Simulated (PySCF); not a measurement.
The numbers below are computed, except where a source is named.
**CH7GeO2Si**

CH7GeO2Si is a small molecule (built as: Ge site whose three back bonds go to OSiH3, CH3, H; end group O), neutral, doublet. The structure, one conformer, was relaxed in the gas phase by PBE0-D3(BJ)/def2-SVP. No frequency run checks that it is a minimum.

SMILES: [CH3][GeH]([O])[O][SiH3]

Coordinates in Å:
```
Ge1    -0.305   -1.114    0.166
O2      0.325    0.245    1.114
Si3    -0.098    1.848    1.222
C4      0.621   -1.219   -1.531
O5     -2.017   -0.776   -0.244
H6     -0.255   -2.348    1.075
H7      1.030    2.570    1.877
H8     -1.336    2.032    2.037
H9     -0.327    2.434   -0.136
H10     1.702   -1.300   -1.350
H11     0.423   -0.307   -2.113
H12     0.276   -2.094   -2.099
```

EPR values by unrestricted B3LYP, IGLO-III on C O Si, def2-TZVP-core on Ge, pcH-1 on H (-core: s and p functions uncontracted, three tight s functions added).

Q: Predict g and the largest hyperfine couplings. Where does the spin sit?

A: g = 2.0028, 2.0156, 2.0435. The spin sits on O5 (97 %, bonded to 1 Ge) by Mulliken populations.
```json
{"atom": "O5", "isotope": "17O", "isotropic (MHz)": "-43.2", "dipolar, principal values (MHz)": "-263.2, 131.1, 132.1"}
{"atom": "H6", "isotope": "1H", "isotropic (MHz)": "66.5", "dipolar, principal values (MHz)": "-3.4, -3.1, 6.4"}
{"atom": "C4", "isotope": "13C", "isotropic (MHz)": "27.1", "dipolar, principal values (MHz)": "-5.2, -5.0, 10.2"}
{"atom": "Ge1", "isotope": "73Ge", "isotropic (MHz)": "22.7", "dipolar, principal values (MHz)": "-0.6, -0.3, 0.9"}
{"atom": "H10", "isotope": "1H", "isotropic (MHz)": "10.5", "dipolar, principal values (MHz)": "-3.1, -1.2, 4.3"}
{"atom": "H11", "isotope": "1H", "isotropic (MHz)": "-4.2", "dipolar, principal values (MHz)": "-4.4, -1.0, 5.4"}
```

Q: How do the isotropic couplings move with BHandHLYP?

A: O5 -43.2 to -65.0 MHz, H6 66.5 to 43.5 MHz, C4 27.1 to 21.7 MHz, Ge1 22.7 to 22.8 MHz.

Hyperfine couplings lack scalar relativity, which matters from Cu on.

The 2 runs behind this took 7.3 min in all, one thread each of Arm Neoverse V1 on a shared host, launched as `OMP_NUM_THREADS=1 python cluster_run.py task.json out`.
